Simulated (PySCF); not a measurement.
One ligand changed at a time: L-Au-X. Gas-phase values, no solvent. One relaxed conformer stands for each flexible species; it need not be the lowest. Multiplicities are imposed; where one is given, others were not computed.

The HOMO from two functionals at the same geometries (PBE-D3(BJ)/def2-SVP), both in PySCF: PBE-D3(BJ)/def2-TZVP and TPSSh-D3(BJ)/def2-TZVP. 

| species | TPSSh-D3(BJ)/def2-TZVP (eV) |
|---|---|
| L = H2O, X = F | -6.71 |
| L = H2O, X = Cl ([Au(H2O)(Cl)]) | -6.43 |
| L = H2O, X = H ([Au(H2O)(H)]) | -6.12 |
| L = H2O, X = OH ([Au(H2O)(OH)]) | -5.68 |
| L = CNH, X = CH3 ([Au(CNH)(CH3)]) | -6.16 |
| L = CNH, X = H ([Au(CNH)(H)]) | -6.49 |

### Question
What does PBE-D3(BJ)/def2-TZVP give for each?

### Answer

- L = H2O, X = F: -6.04
- L = H2O, X = Cl ([Au(H2O)(Cl)]): -5.87
- L = H2O, X = H ([Au(H2O)(H)]): -5.75
- L = H2O, X = OH ([Au(H2O)(OH)]): -5.06
- L = CNH, X = CH3 ([Au(CNH)(CH3)]): -5.80
- L = CNH, X = H ([Au(CNH)(H)]): -6.08
Over these rows, drawn at random from the members with no instability flagged (it was tested for open shells, ions and some series alone), PBE minus TPSSh-D3(BJ): mean +0.50 eV, from +0.36 eV to +0.68 eV.
